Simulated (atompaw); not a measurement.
# How hard is this neptunium (Np) PAW (atompaw) potential?

atompaw 4.2.0.5 input, output lines left out:

```
Np 93
LDA-PW loggrid 2001 logderivrange -5 5 251
7 7 6 5 0 0
7 1 0
6 2 1
5 3 4
0 0 0
c
c
c
c
c
v
v
c
c
c
c
v
v
c
c
c
v
c
v
3
3.00 2.55 2.70 2.15
n
n
y
0.15
n
y
0.7
n
custom rrkj gramschmidtortho sinc
bessel
2.20
3.00
3.00
3.00
3.00
3.00
3.00
3.00
```

The pseudo-atom Hamiltonian at the reference potential is diagonalised in spherical Bessel functions j_l(qr) that vanish at 20 bohr, with q² up to the cutoff. All-electron valence levels (Ry): 6s -2.7237, 7s -0.2645, 6p -1.6863, 7p -0.1094, 6d -0.2864, 5f -0.8284.

How do the lowest levels (Ry) of each channel move with the cutoff, and are there ghosts?

```json
{"cutoff (Ry)": "8", "s #1": "-2.7186", "s #2": "-0.2599", "p #1": "-1.6848", "p #2": "-0.0959", "p #3": "0.0493", "d #1": "-0.2807", "f #1": "-0.6640", "Σ f·Δε (mRy)": "691.6"}
{"cutoff (Ry)": "10", "s #1": "-2.7226", "s #2": "-0.2637", "p #1": "-1.6860", "p #2": "-0.1013", "p #3": "0.0473", "d #1": "-0.2857", "f #1": "-0.7967", "Σ f·Δε (mRy)": "133.1"}
{"cutoff (Ry)": "12", "s #1": "-2.7235", "s #2": "-0.2643", "p #1": "-1.6860", "p #2": "-0.1067", "p #3": "0.0453", "d #1": "-0.2863", "f #1": "-0.8235", "Σ f·Δε (mRy)": "22.2"}
{"cutoff (Ry)": "15", "s #1": "-2.7235", "s #2": "-0.2643", "p #1": "-1.6863", "p #2": "-0.1091", "p #3": "0.0444", "d #1": "-0.2863", "f #1": "-0.8282", "Σ f·Δε (mRy)": "1.9"}
{"cutoff (Ry)": "18", "s #1": "-2.7236", "s #2": "-0.2644", "p #1": "-1.6863", "p #2": "-0.1092", "p #3": "0.0444", "d #1": "-0.2864", "f #1": "-0.8282", "Σ f·Δε (mRy)": "1.3"}
{"cutoff (Ry)": "21", "s #1": "-2.7236", "s #2": "-0.2645", "p #1": "-1.6863", "p #2": "-0.1092", "p #3": "0.0444", "d #1": "-0.2864", "f #1": "-0.8283", "Σ f·Δε (mRy)": "0.7"}
{"cutoff (Ry)": "25", "s #1": "-2.7236", "s #2": "-0.2645", "p #1": "-1.6863", "p #2": "-0.1093", "p #3": "0.0444", "d #1": "-0.2864", "f #1": "-0.8284", "Σ f·Δε (mRy)": "0.2"}
{"cutoff (Ry)": "30", "s #1": "-2.7237", "s #2": "-0.2645", "p #1": "-1.6863", "p #2": "-0.1093", "p #3": "0.0444", "d #1": "-0.2864", "f #1": "-0.8284", "Σ f·Δε (mRy)": "0.1"}
{"cutoff (Ry)": "400", "s #1": "-2.7237", "s #2": "-0.2645", "p #1": "-1.6863", "p #2": "-0.1094", "p #3": "0.0444", "d #1": "-0.2864", "f #1": "-0.8284", "Σ f·Δε (mRy)": "0.0"}
```

Result: no extra level below or beside the all-electron valence levels (s, p, d, f tested); 10 mRy is reached at 15 Ry and 1 mRy at 21 Ry.

Time and hardware: the atompaw run behind this took 2.1 s of wall time on one thread (processor not recorded).
